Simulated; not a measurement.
```yaml
crystal:
  periodic: [false, false, false]
  atoms:
    - {symbol: Mn, position_ang: [-0.096161, -0.358549, 0.299287]}
    - {symbol: O, position_ang: [-0.906019, -0.329918, -1.066211]}
    - {symbol: O, position_ang: [1.002180, 0.688466, 0.766923]}
basis:
  gaussian: {orbitals: def2-TZVPD, initial_orbitals: start.molden}
total_charge: -1
hamiltonian: {xc: pbe}
correlation: {method: rpa}
scf: {omitted_lower_state_checks: [starts]}
```

The file start.molden holds the orbitals of an earlier run on this structure, at another level or in another basis.

```sh
$ dft run in.yaml --threads 4 --pin off --events-out ev --progress --plain --max-ram 3916MiB
```

Shortened log:

```
Functional definition: PBE
934 factors; integrals over basis functions are off by at most 4.9e-4 eV
mean field evaluation 1: about -35406.4724 eV, gradient 1.1e1 eV
mean field evaluation 2: about -35406.7634 eV, gradient 6.6e-1 eV
mean field evaluation 4: about -35406.7702 eV, gradient 4.4e-2 eV
mean field evaluation 8: about -35406.7702 eV, gradient 9.8e-7 eV
mean field -35406.77017803 eV, -1301.1748044718 hartree, gradient 9.8e-7 eV, S^2 0.000000; 0 other end points of the search recorded, 0 dependent functions left out; unrestricted orbitals would lower it
mean field evaluation 16: about -35356.7978 eV, gradient 5.0e0 eV
mean field evaluation 32: about -35358.4051 eV, gradient 2.2e-1 eV
7 core orbitals not correlated: weight in the atoms' cores, before any rotation towards them, 1.000 or more for the frozen orbitals, at most 0.000 for the correlated occupied ones
reference -35352.36881832 eV, -1299.1755913770 hartree; 14, 14 occupied and 107, 107 virtual orbitals, 934 factors
Error: the energy between an occupied orbital and the lowest state that it is excited into in its spin channel is -0.0608 eV and must be positive: a state without a gap has no random-phase energy
```

Problem. Can the result of this run be used?

Solution. No. The run stopped with an error. The reference has no gap: an occupied orbital lies above an empty one, and the correlation energy can't be formed.

Timing: the calculation behind this (3 atoms in its input) lasted 8 s of wall time on 4 threads of Arm Neoverse N1. The host was shared with other jobs. The program was a development build.
